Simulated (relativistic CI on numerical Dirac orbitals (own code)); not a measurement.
**Line list: Electric-dipole lines, Lr LV**

Calculated at this level of theory: Dirac-Coulomb-Breit CI, orbitals from a KLI potential per configuration, a model potential for QED, unscaled Slater integrals (own radial code, finite nucleus).

CI space (outside the closed core [Ar] 3d10): 4s2.4p6.4d10.4f3, 4s2.4p6.4d9.4f4, 4s2.4p5.4d10.4f4, 4s2.4p6.4d10.4f2.5s, 4s2.4p6.4d10.4f2.5p, 4s2.4p4.4d10.4f5, 4s2.4p6.4d10.4f.5s2, 4s.4p6.4d10.4f4, 4s2.4p6.4d9.4f3.5s, 4s2.4p6.4d10.4f.5s.5p, 4s2.4p6.4d10.4f2.5d, 4s2.4p6.4d9.4f2.5s2, 4s2.4p6.4d10.4f.5p2, 4s2.4p6.4d10.4f.5s.5d, 4s2.4p6.4d9.4f3.5p, 4s2.4p6.4d10.4f2.5f, 4p6.4d10.4f5, 4s2.4p6.4d10.4f2.5g, 4s2.4p6.4d10.4f.5p.5d, 4s2.4p6.4d10.4f2.6s, 4s2.4p5.4d10.4f3.5s, 4s2.4p5.4d10.4f2.5s2, 4s2.4p6.4d10.4f.5d2, 4s2.4p6.4d10.4f2.6p, 4s2.4p6.4d10.4f2.6d, 4s2.4p6.4d10.4f2.6g, 4s.4p6.4d10.4f2.5s2, 4s2.4p6.4d10.4f2.7s, 4p6.4d10.4f4.5s. Levels of other configurations are missing.

```csv
λ vac (Å),Lower,Upper,A (s⁻¹),E lower (10³ cm⁻¹),E upper (10³ cm⁻¹)
28.804,4s2.4p6.4d10.4f3 2D°_3/2 [2],4s2.4p6.4d9.4f4 2D_3/2 [301],1.27e+12,74.8,3546.5
28.947,4s2.4p6.4d10.4f3 2D°_3/2 [2],4s2.4p6.4d9.4f4 4G_5/2 [289],8.78e+11,74.8,3529.4
29.031,4s2.4p6.4d10.4f3 4I°_9/2 [1],4s2.4p6.4d9.4f4 4I_11/2 [240],3.08e+11,0.0,3444.7
29.115,4s2.4p6.4d10.4f3 4I°_9/2 [1],4s2.4p6.4d9.4f4 4K_11/2 [230],3.26e+12,0.0,3434.6
29.142,4s2.4p6.4d10.4f3 4I°_11/2 [4],4s2.4p6.4d9.4f4 2I_11/2 [381],5.26e+11,207.5,3638.9
29.192,4s2.4p6.4d10.4f3 4I°_11/2 [4],4s2.4p6.4d9.4f4 4K_13/2 [377],7.28e+11,207.5,3633.0
29.342,4s2.4p6.4d10.4f3 4G°_5/2 [3],4s2.4p6.4d9.4f4 4H_7/2 [291],1.70e+12,122.6,3530.6
29.351,4s2.4p6.4d10.4f3 2G°_9/2 [5],4s2.4p6.4d9.4f4 2G_9/2 [395],5.89e+11,245.5,3652.5
29.353,4s2.4p6.4d10.4f3 4G°_5/2 [3],4s2.4p6.4d9.4f4 4G_5/2 [289],1.36e+12,122.6,3529.4
29.469,4s2.4p6.4d10.4f3 2G°_9/2 [5],4s2.4p6.4d9.4f4 2I_11/2 [381],8.18e+11,245.5,3638.9
29.620,4s2.4p6.4d10.4f3 2K°_13/2 [6],4s2.4p6.4d9.4f4 2K_15/2 [390],8.74e+11,271.5,3647.6
29.631,4s2.4p6.4d10.4f3 2G°_7/2 [9],4s2.4p6.4d9.4f4 2G_9/2 [395],7.61e+11,277.7,3652.5
29.749,4s2.4p6.4d10.4f3 2K°_13/2 [6],4s2.4p6.4d9.4f4 4K_13/2 [377],6.12e+11,271.5,3633.0
29.837,4s2.4p6.4d10.4f3 4I°_9/2 [1],4s2.4p6.4d9.4f4 4I_9/2 [157],1.17e+12,0.0,3351.5
29.923,4s2.4p6.4d10.4f3 2L°_15/2 [10],4s2.4p6.4d9.4f4 2K_15/2 [390],7.16e+11,305.7,3647.6
29.976,4s2.4p6.4d10.4f3 2L°_15/2 [10],4s2.4p6.4d9.4f4 2M_17/2 [385],1.28e+12,305.7,3641.7
30.007,4s2.4p6.4d10.4f3 2G°_9/2 [5],4s2.4p6.4d9.4f4 4H_7/2 [329],6.77e+11,245.5,3578.0
30.122,4s2.4p6.4d10.4f3 4I°_9/2 [1],4s2.4p6.4d9.4f4 4H_7/2 [136],6.80e+11,0.0,3319.8
30.208,4s2.4p6.4d10.4f3 2K°_13/2 [6],4s2.4p6.4d9.4f4 2K_15/2 [331],4.44e+11,271.5,3581.9
30.271,4s2.4p6.4d10.4f3 4I°_11/2 [4],4s2.4p6.4d9.4f4 2I_13/2 [277],7.05e+11,207.5,3511.0
```

Terms are leading LS components. Brackets give the number of a level in order of energy, since labels repeat. The list gives strong lines, with weight on those to low levels, without lines whose two gauges differ by over a factor of 2.5, among the lowest 400 of 9933 levels, so that lines to higher ones, which can be the strongest, are missing. Levels whose partners in the same complex of configurations lie outside the list can be far off, and so can their lines. Rates are taken at the computed energies, electric ones in the length gauge.

At this charge energies of transitions that change n are usually good to better than 1 %, and those within a shell (Δn = 0) to a few per cent.

LS names give the leading component of a level, which can be under half, so a name can repeat, a term be missing and a line seem to break the LS rules.

Timing: the calculation behind this took 13 s (wall time) on one thread (processor not recorded).
